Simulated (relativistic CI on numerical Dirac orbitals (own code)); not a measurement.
What each ingredient does to the levels of Np68+

Base calculation: Dirac-Coulomb-Breit CI, orbitals from a KLI potential per configuration, model QED (radiative potential, 1s self-energy scaled to tabulated hydrogen-like ionisation energies), unscaled Slater integrals.

Configurations in the expansion (outside the closed core [Ne]): 3s2 3p6 3d7, 3s2 3p5 3d8, 3s2 3p4 3d9, 3s 3p6 3d8, 3p6 3d9, 3s 3p5 3d9, 3s2 3p6 3d6 4s, 3s2 3p6 3d6 4p, 3s2 3p4 3d8 4s, 3s2 3p6 3d6 4d, 3s2 3p4 3d8 4p, 3s2 3p5 3d7 4s, 3s2 3p6 3d6 4f, 3s2 3p5 3d7 4p, 3s2 3p6 3d5 4s2, 3s 3p6 3d7 4s. Levels of other configurations are missing.

The lowest level and the first level of each name with at least 55 % of one term (blank where a level has no safe partner in the second run):

```csv
Level,Base (eV),Shift (eV)
3s2 3p6 3d7 4F_9/2,0.000,0.000
3s2 3p6 3d7 4F_7/2,200.696,-0.100
3s2 3p6 3d7 2H_11/2,219.369,-0.151
3s2 3p6 3d7 2F_7/2,230.818,+0.074
3s2 3p6 3d7 2F_5/2,235.809,+0.086
3s2 3p6 3d7 2D_3/2,262.009,+0.125
3s2 3p6 3d7 4F_5/2,410.247,-0.115
3s2 3p6 3d7 2H_9/2,421.259,-0.176
3s2 3p5 3d8 4G°_11/2,668.167,-0.197
3s2 3p5 3d8 2D°_5/2,684.390,+0.522
3s2 3p5 3d8 4F°_9/2,693.613,+0.464
3s2 3p5 3d8 2P°_1/2,710.905,+0.656
3s2 3p5 3d8 2P°_3/2,731.239,+1.217
3s2 3p5 3d8 4G°_9/2,879.138,-0.029
```

At this charge energies of transitions that change n are usually good to better than 1 %, and those within a shell (Δn = 0) to a few per cent.

Problem. One thing was changed in a second run, which moved the levels as shown. Which?
A. Breit term removed
B. QED terms removed
C. only the first configuration
D. only the first 3 configurations

Solution. D. Only the first 3 configurations. With fewer configurations the levels that remain lose their mixing partners.

LS names give the leading component of a level, which can be under half, so a name can repeat, a term be missing and a line seem to break the LS rules.

Cost: of two timed runs behind this, the shorter took 0.11 s of wall time and the longer 1.5 s, on one thread (processor not recorded).
